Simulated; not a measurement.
Fr10+, configuration [Xe] 4f14 5d9 (the NIST ground configuration). All-electron calculation, scalar-relativistic Kohn-Sham, SCAN, spin-polarised, spherical densities, finite nucleus; open shells are filled with parallel spins first (spin-orbit coupling, left out, can overturn this in heavy ions); meta-GGA in the generalised Kohn-Sham scheme; Fermi nuclear charge, rms radius 5.6951 fm. Program: a radial shooting solver on a logarithmic mesh with Libxc functionals.

X-ray form factor f0, the Fourier transform of the density (f0(0) = 77):

sin(theta)/lambda (1/angstrom),f0 (electrons)
0.05,76.602
0.1,75.434
0.15,73.578
0.2,71.152
0.25,68.303
0.3,65.183
0.4,58.691
0.5,52.556
0.6,47.214
0.8,38.967
1,32.871
1.25,26.801
1.5,22.050
2,16.270

Timing: the calculation behind this took 0.26 s on one thread (processor not recorded).
